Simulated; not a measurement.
Results of a calculation; reference values are marked as such.
Bk LXXXVII, 11 electrons, occupied as [Ne] 3s1. Level of theory: Dirac Kohn-Sham, exchange-only PBE, spin-unpolarised, spherical densities, finite nucleus; Fermi nuclear charge, rms radius 5.82 fm (estimated from 0.836 A^(1/3) + 0.57 fm) (a radial shooting solver on a logarithmic mesh with Libxc functionals).

Radial electron density D(r) = 4 pi r^2 rho(r):

```
   r/bohr * D(r) (the largest magnitude, 154, reaches the edge; | marks zero)
 0.001351 |              *
 0.001676 |                   *
 0.002081 |                        *
 0.002562 |                             *
 0.003179 |                                   *
 0.003946 |                                         *
 0.004897 |                                               *
 0.006029 |                                                   *
 0.007483 |                                                    *
 0.009287 |                                                   *
  0.01153 |                                                *
  0.01419 |                                            *
  0.01761 |                                         *
  0.02186 |                                          *
  0.02713 |                                                *
   0.0334 |                                                     *
  0.04146 |                                                      *
  0.05145 |                                              *
  0.06335 |                                *
  0.07862 |                 *
  0.09758 |        *
   0.1211 |    *
   0.1491 |  *
   0.1851 |*
   0.2297 *
    0.285 *
   0.3509 *
```

D(r) has 2 maxima, at r = 0.00773, 0.0383 bohr, and minima at 0.0185 bohr, inside which lie 2.19 electrons.

Timing: the calculation behind this took 0.05 s of wall time on one thread (processor not recorded).
